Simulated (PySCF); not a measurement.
PBE0 beside CCSD(T) along the sixth-period p block: bonds to Sn

PBE0 and CCSD(T) in PySCF with def2-SVP on every atom (core potentials on Sn, Tl, Pb, Bi, At), for the lowest determinant that a PBE0 search found; no spin–orbit coupling.

| molecule | state (unpaired electrons) | PBE0 Re (Å) | PBE0 ωe (cm⁻¹) | PBE0 De (eV) | CCSD(T) Re (Å) | CCSD(T) ωe (cm⁻¹) | CCSD(T) De (eV) |
| --- | --- | --- | --- | --- | --- | --- | --- |
| TlSn | quartet (σ ↑, π ↑↑) | 2.911 | 124 | 1.95 | 2.936 | 125 | 1.72 |
| SnPb | triplet (π ↑↑) | 2.826 | 169 | 2.25 | ? | ? | ? |
| SnBi | doublet (π ↑) | 2.709 | 190 | 2.10 | 2.768 | 178 | 1.63 |
| SnAt | doublet (π ↑) | 2.820 | 171 | 2.81 | 2.852 | 167 | 2.41 |

(1) Estimate the CCSD(T) values of SnPb by adding the mean shift from PBE0 to CCSD(T) of the other rows, and compare with the calculation.

(2) What are the mean differences of PBE0 from CCSD(T) over the whole series?

In a basis of this size CCSD(T) is itself not converged; it tends to give bonds that are too long and too weak.

Correlated steps freeze 8 core orbitals. Correlated levels converge slowly with the basis: in double zeta they bind strong bonds too weakly, by up to about 1 eV, and carry superposition errors of some tenths. Spin–orbit coupling is left out, which matters for elements this heavy, above all for dissociation energies. States were picked by a PBE0 search and need not be the measured ground states.

## Answers

(1) The mean shifts are +3.9 pm, -5 cm⁻¹ and -0.37 eV, which give 2.865 Å, 164 cm⁻¹ and 1.88 eV. CCSD(T)/def2-SVP gives Re = 2.865 Å, ωe = 161 cm⁻¹, De = 1.83 eV.

(2) Re -3.9 pm, ωe +6 cm⁻¹, De +0.38 eV.
